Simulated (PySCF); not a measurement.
Several species in one continuum solvent.

Level: PBE0/def2-SVPD in PySCF, non-relativistic, each on one gas-phase PBE0-D3(BJ)/def2-SVP geometry that isn't relaxed in the solvent. The solvent is an IEF-PCM continuum (van der Waals radii × 1.2). Only the electrostatic response of the medium enters. Spin–orbit coupling is left out although an atom past zinc is present.

Problem. Order them by E(solvent) − E(gas) in dimethylsulfoxide (ε = 46.83), most negative first (kcal/mol).
A. `[CH3:1][CH:2]([CH3:3])[O:4][SiH2:5][OH:6]` with C1–C2–O4–Si5 -152°, C2–O4–Si5–O6 142°, O4–Si5–O6–H -52°
B. `[N]([GeH3])(B)[GeH3]`
C. `[NH2:1][CH:2]1[CH2:3][CH2:4][CH2:5]1` with H–N1–C2–C3 -62° and 179°, N1–C2–C3–C4 147°, C2–C3–C4–C5 -20°, C3–C4–C5–C2 20°, N1–C2–C5–C4 -142°
D. `[CH3:1][O:2][SiH:3]([CH3:4])[O:5][CH3:6]` with C1–O2–Si3–C4 -179°, O2–Si3–O5–C6 64°
E. `CC(C)(C)C(C#N)C#N` (tert-butylmalononitrile)

Solution. E (-9.4), A (-5.2), C (-4.1), D (-3.6), B (-0.8).

```csv
SMILES,charge,ΔE (kcal/mol),polarisation term (kcal/mol),HOMO shift (eV),dipole gas (D),dipole solvent (D),atoms,"lowest singlet, gas (eV)","lowest singlet, solvent (eV)"
CC(C)(C)C(C#N)C#N,0,-9.4,-11.6,+0.21,4.70,6.11,19,7.36,7.28
CC(C)O[SiH2]O,0,-5.2,-6.0,+0.04,2.16,2.87,16,7.14,7.25
NC1CCC1,0,-4.1,-4.8,-0.06,1.19,1.69,14,6.25,6.51
CO[SiH](C)OC,0,-3.6,-4.1,-0.03,0.77,1.02,16,7.50,7.56
B[N]([GeH3])[GeH3],0,-0.8,-1.0,+0.11,1.46,1.98,12,6.32,6.30
```

The polarisation term is half the interaction of the solute with the induced surface charges. Singlets are vertical TDDFT energies (frozen core, non-equilibrium response), the lowest in each medium.

Run times: 10 timed runs behind this (TDDFT PBE0/def2-SVPD; inputs of 12 to 19 atoms) took 14 s to 4.1 min of wall time each (median 35 s), on one thread of Arm Neoverse V1 or Intel Xeon Platinum 8488C (where recorded). Some hosts were shared, so the times are rough.
